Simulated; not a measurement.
Isolated molecules relaxed with PBE0-D4/def2-TZVP; ΔE leaves out vibrations. CCSD(T)/CBS is the MP2 limit (def2-TZVPP, def2-QZVPP) plus CCSD(T) − MP2 in def2-TZVPP, frozen cores. This one scheme is used for every species. Functionals use def2-TZVPP. B3LYP here is the variant with VWN-RPA as its local correlation; programs differ in this. Elements past krypton have def2 core potentials. For Ge, Te outer-core shells are correlated without core-valence functions, which leaves a few kJ/mol of doubt a bond. Scalar relativity is left out up to krypton. One conformer a species, not always the lowest.

`[AlH2][Cl]` + `OC[Te][GeH3]` → `O[CH2][AlH][Cl]` + `[GeH3][TeH]`  (redistribution)

```json
{"level": "PBE-D4", "ΔE (kJ/mol)": "-12.5", "difference from CCSD(T)/CBS": "-2.5"}
{"level": "PBE0-D4", "ΔE (kJ/mol)": "-15.7", "difference from CCSD(T)/CBS": "-5.7"}
{"level": "B2PLYP", "ΔE (kJ/mol)": "-14.1", "difference from CCSD(T)/CBS": "-4.1"}
{"level": "B3LYP", "ΔE (kJ/mol)": "-17.3", "difference from CCSD(T)/CBS": "-7.3"}
{"level": "HF/def2-TZVPP", "ΔE (kJ/mol)": "-18.0", "difference from CCSD(T)/CBS": "-8.0"}
{"level": "CCSD/def2-TZVPP", "ΔE (kJ/mol)": "-15.8", "difference from CCSD(T)/CBS": "-5.8"}
{"level": "CCSD(T)/def2-TZVPP", "ΔE (kJ/mol)": "-12.7", "difference from CCSD(T)/CBS": "-2.7"}
{"level": "SCS-MP2/def2-QZVPP", "ΔE (kJ/mol)": "-7.5", "difference from CCSD(T)/CBS": "2.5"}
{"level": "MP2/CBS(def2)", "ΔE (kJ/mol)": "-5.2", "difference from CCSD(T)/CBS": "4.8"}
{"level": "CCSD/CBS(def2)", "ΔE (kJ/mol)": "-13.0", "difference from CCSD(T)/CBS": "-3.0"}
{"level": "CCSD(T)/CBS", "ΔE (kJ/mol)": "-10.0", "difference from CCSD(T)/CBS": "0"}
```

Largest T1 diagnostic among the species: 0.011.

In def2-TZVPP, CCSD(T) changes the Hartree–Fock value by +5.3 kJ/mol (the triples alone add +3.0 kJ/mol) and MP2 changes it by +10.1 kJ/mol. The D4 term adds +4.1 kJ/mol with B3LYP and +2.2 kJ/mol with PBE0; it sums over pairs of atoms, weighted by their polarisabilities, and B3LYP, whose exchange is more repulsive, gets the larger term.

CCSD(T)/CBS has its own doubt, a few kJ/mol and more with outer-core shells, so smaller differences from it don't rank the levels.

Wall-clock times of runs on species here (4 to 10 atoms): PBE-D4/def2-TZVPP single point (4 runs), 0.5 to 2.4 s each on 2 to 4 threads; PBE0-D4/def2-TZVPP single point (4 runs), 0.5 to 2.7 s each on 2 to 4 threads; CCSD(T)/def2-QZVPP single point, 4.3 s on 4 threads; PBE0-D4/def2-TZVP relaxation (4 runs), 1.8 to 74 s each on 2 to 4 threads; CCSD(T)/def2-TZVPP single point (4 runs), 0.85 s to 2.2 min each on 2 to 4 threads; PBE0-D4/def2-TZVP vibrational analysis (3 runs), 2.9 to 94 s each on 2 to 4 threads. They ran on various AMD EPYC, Arm Neoverse and Intel Xeon processors (where recorded). Some hosts were shared with other jobs. The program was a development build.
